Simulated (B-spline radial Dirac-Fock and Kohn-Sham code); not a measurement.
# Total and shell-resolved photoionisation of Pa⁺

System: the Pa⁺ ion, [Rn] 5f2 7s2.

Model: the independent-particle Dirac-Slater model, thresholds from Dirac-Fock. Program: an atomic code on a B-spline grid.

Computed thresholds (eV): K 112606.7, L1 21127.3, L2 20326.3, L3 16743.7, M1 5385.4, M2 5024.2, M3 4193.8, M4 3623.5, M5 3456.4, N1 1405.0, N2 1242.3, N3 1025.2, N4 764.8, N5 724.8, N6 380.7, N7 370.8, O1 325.9, O2 261.2, O3 211.3, O4 113.6, O5 106.2, O6 13.17, O7 12.56, P1 61.12, P2 40.30, P3 31.68, Q1 11.00.

| photon energy (eV) | total (b) | K (%) | L (%) | M (%) | N (%) | O (%) | P (%) | Q (%) |
| --- | --- | --- | --- | --- | --- | --- | --- | --- |
| 34.9 | 1.071e+07 | – | – | – | – | 53.6 | 45.8 | 0.6 |
| 56.9 | 7.186e+06 | – | – | – | – | 64.7 | 34.8 | 0.5 |
| 800 | 3.573e+06 | – | – | – | 90.8 | 8.6 | 0.6 | 0.0 |
| 1253.6 | 1.785e+06 | – | – | – | 89.8 | 9.5 | 0.7 | 0.0 |
| 2000 | 706000 | – | – | – | 87.9 | 11.3 | 0.8 | 0.0 |
| 2400 | 474700 | – | – | – | 87.1 | 12.0 | 0.9 | 0.0 |
| 5414.7 | 304200 | – | – | 76.2 | 19.9 | 3.6 | 0.3 | 0.0 |
| 12000 | 41550 | – | – | 75.6 | 19.7 | 4.1 | 0.5 | 0.0 |
| 18000 | 34550 | – | 57.9 | 31.7 | 8.3 | 1.8 | 0.3 | 0.0 |
| 59318.2 | 2471 | – | 75.3 | 18.4 | 4.9 | 1.2 | 0.2 | 0.0 |
| 68400 | 1685 | – | 75.3 | 18.4 | 4.9 | 1.2 | 0.2 | 0.0 |
| 80000 | 1104 | – | 75.4 | 18.3 | 4.9 | 1.2 | 0.2 | 0.0 |
| 100000 | 603.3 | – | 75.4 | 18.3 | 4.9 | 1.2 | 0.2 | 0.0 |
| 101000 | 587.2 | – | 75.4 | 18.3 | 4.9 | 1.2 | 0.2 | 0.0 |
| 138000 | 1108 | 77.3 | 17.2 | 4.1 | 1.1 | 0.3 | 0.0 | 0.0 |
| 192000 | 474.0 | 78.2 | 16.5 | 4.0 | 1.1 | 0.3 | 0.0 | 0.0 |

Question: With what power of the photon energy does the total fall between 138000 and 192000 eV?

Answer: As E^-2.57. The non-relativistic Born limit for an s electron far above threshold is E^-3.5; near threshold and at relativistic energies the fall is slower.
